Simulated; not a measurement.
A set of 12 reactions (ligand exchange), with CCSD(T)/CBS values in kJ/mol:

```tsv
reaction	ΔE
`C[SiH2][GaH2]` + `CSS` → `C[SiH2]SSC` + `[GaH3]`	-51.7
`CCO[SiH2]Cl` + CH₃OH → `CCO[SiH2]OC` + HCl	-1.7
`B[NH][GaH][F]` + `O[SiH3]` → `[F][GaH][O][SiH3]` + `BN`	-38.5
`C[SiH2][GaH2]` + CH₃NH₂ → `CN[SiH2][GaH2]` + CH₄	-51.7
`[OH][AlH][Zn][F]` + H₂S → `[OH][AlH][SH]` + `[F][ZnH]`	-72.3
`O=C([SiH3])O[SiH2]F` + `C=C=C(O)Cl` → `C=C=C(Cl)O[SiH3]` + `O=CO[SiH2]F`	-97.1
`P[SiH2][SeH]` + `N[SiH3]` → `[SiH3]N[SiH2][SeH]` + PH₃	-44.4
`B[SiH2][SiH2][SiH3]` + NH₃ → `N[SiH2][SiH2][SiH3]` + BH₃	-43.4
`C[CH2][Ge][NH2]` + NH₃ → `[NH2][Ge][NH2]` + `CC`	-74.8
`[Li][c]1ccccc1` + `C[Si](C)(C)O` → `[Li][O][Si](C)(C)C` + `c1ccccc1`	-196.5
`NP(O)O` + H₂S → `NP(O)S` + H₂O	22.3
`[OH][In]([OH])[O][SiH3]` + CH₃OH → `C[O][In]([OH])[OH]` + `O[SiH3]`	23.9
```

Calculated with an electronic-structure code (gas phase, PBE0-D4/def2-TZVP geometries, no zero-point term in ΔE). CCSD(T)/CBS adds triple-zeta CCSD(T) − MP2 to the extrapolated MP2 energy (def2 sets, frozen cores). This one scheme is used for every species. Functionals use def2-TZVPP. B3LYP here is the variant with VWN-RPA as its local correlation; programs differ in this. Elements past krypton have def2 core potentials. For Ga, Ge, In, Li, Se outer-core shells are correlated without core-valence functions, which leaves a few kJ/mol of doubt a bond. Scalar relativity is left out up to krypton. One conformer a species, not always the lowest.

(1) Give the mean, mean absolute and largest difference (level minus CCSD(T)/CBS, kJ/mol) for: PBE-D4, r2SCAN-D4, ωB97M-V, B2PLYP, PBE, r2SCAN, B3LYP, MP2/def2-TZVPP, SCS-MP2/def2-TZVPP, CCSD(T)/def2-TZVPP, HF/def2-QZVPP, HF/CBS(def2), MP2/CBS(def2), CCSD/CBS(def2). (An estimate is asked.)

The largest T1 diagnostic in the set is 0.018, for `[F][ZnH]` (customary mark 0.02).

CCSD(T)/CBS is a level of theory with its own doubt, and the functionals carry their triple-zeta basis error, so these figures describe this set and don't rank the functionals.

## Answers

(1) The program gave:
| level | mean | mean absolute | largest |
| --- | --- | --- | --- |
| PBE-D4 | 5.0 | 8.1 | 19.1 |
| r2SCAN-D4 | -0.2 | 3.7 | -7.6 |
| ωB97M-V | -0.6 | 2.9 | 7.0 |
| B2PLYP | -2.0 | 3.5 | -9.3 |
| PBE | 6.3 | 9.5 | 18.2 |
| r2SCAN | 0.2 | 4.2 | -8.8 |
| B3LYP | 0.0 | 5.1 | -12.0 |
| MP2/def2-TZVPP | -3.6 | 4.3 | -11.6 |
| SCS-MP2/def2-TZVPP | -3.8 | 5.2 | -11.3 |
| CCSD(T)/def2-TZVPP | 0.0 | 2.5 | 6.7 |
| HF/def2-QZVPP | -5.7 | 10.7 | -24.8 |
| HF/CBS(def2) | -5.8 | 10.8 | -25.0 |
| MP2/CBS(def2) | -3.6 | 4.2 | -10.7 |
| CCSD/CBS(def2) | -0.5 | 1.7 | 3.6 |

Wall-clock times of runs on species here (2 to 16 atoms): PBE-D4/def2-TZVPP single point (43 runs), 0.2 to 9 s each on 2 to 4 threads, plus one NVIDIA H100 GPU for 3 of the runs; B97M-V/def2-TZVPP single point (39 runs), 0.55 to 19 s each on 2 to 4 threads, plus one NVIDIA H100 GPU for 3 of the runs; CCSD(T)/def2-TZVPP single point (41 runs), 0.25 s to 6.1 min each on 2 to 4 threads, plus one NVIDIA H100 GPU for 7 of the runs; PBE0-D4/def2-TZVP vibrational analysis (38 runs), 0.8 s to 5.1 min each on 2 to 4 threads, plus one NVIDIA H100 GPU for 6 of the runs. They ran on various AMD EPYC, Arm Neoverse and Intel Xeon processors (where recorded). Some hosts and some GPUs were shared, and the program was a development build.
